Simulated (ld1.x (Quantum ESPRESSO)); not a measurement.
Th: excitation energies, all-electron against TM

```
Element                 : thorium
Generator               : ld1.x (Quantum ESPRESSO) 7.5
Type                    : norm-conserving Troullier–Martins (Kleinman–Bylander form)
Functional              : PBE
Relativity              : fully relativistic
Frozen core             : [Xe] 4f14 5d10 6s2
Valence charge          : 10
Reference configuration : 5f0 6p6 6d2 7s1.75 7p0 (charge +0.25)
Partial waves           : 6p (bound): rc 2.80 bohr; 6d (bound): rc 3.10 bohr; 5f (bound, empty): rc 1.15 bohr; 7s (bound): rc 3.20 bohr
Local potential         : the s channel
Core correction         : none
```

Open shells are filled in proportion to 2j + 1 (rel_dist='average').

Energies are relative to the spin-unpolarised reference configuration 5f0 6p6 6d2 7s1.75 7p0; without spin polarisation the order of configurations can differ from experiment.

(1) Give the all-electron excitation energy and the error of the potential for: 5f0 6p6 6d2 7s2 7p0; 5f0 6p6 6d2 7s1 7p0; 5f0 6p6 6d2 7s0 7p0; 5f0 6p6 6d2 7s0 7p1; 5f0 6p6 6d2 7s1.5 7p0; 5f0 6p6 6d2 7s0 7p2; 5f1 6p6 6d1 7s1 7p0.

Levels in the configuration 5f1 6p6 6d1 7s1 7p0:

```
   level  all-electron (eV)  pseudo (eV)
5f j=5/2             -7.244       -6.930
5f j=7/2             -6.665       -6.360
6p j=1/2            -32.785      -32.413
6p j=3/2            -25.329      -25.047
6d j=3/2             -7.990       -7.919
6d j=5/2             -7.480       -7.426
7s j=1/2             -8.928       -9.004
```

## Answers

(1)

| valence configuration | charge | ΔE all-electron (eV) | error AE − PS (meV) |
| --- | --- | --- | --- |
| 5f0 6p6 6d2 7s2 7p0 | 0 | -1.254 | -0.1 |
| 5f0 6p6 6d2 7s1 7p0 | +1 | 5.636 | -1.1 |
| 5f0 6p6 6d2 7s0 7p0 | +2 | 17.812 | -9.9 |
| 5f0 6p6 6d2 7s0 7p1 | +1 | 9.557 | -576 |
| 5f0 6p6 6d2 7s1.5 7p0 | +0.5 | 1.561 | -0.2 |
| 5f0 6p6 6d2 7s0 7p2 | 0 | 5.289 | -811 |
| 5f1 6p6 6d1 7s1 7p0 | +1 | 5.551 | -131 |

ld1.x printed “convergence not achieved” for 1 of the counted tests; its residual had stalled under 1e-8, short of the target of 1e-14.

The calculation behind this took 4 s on one thread (processor not recorded).
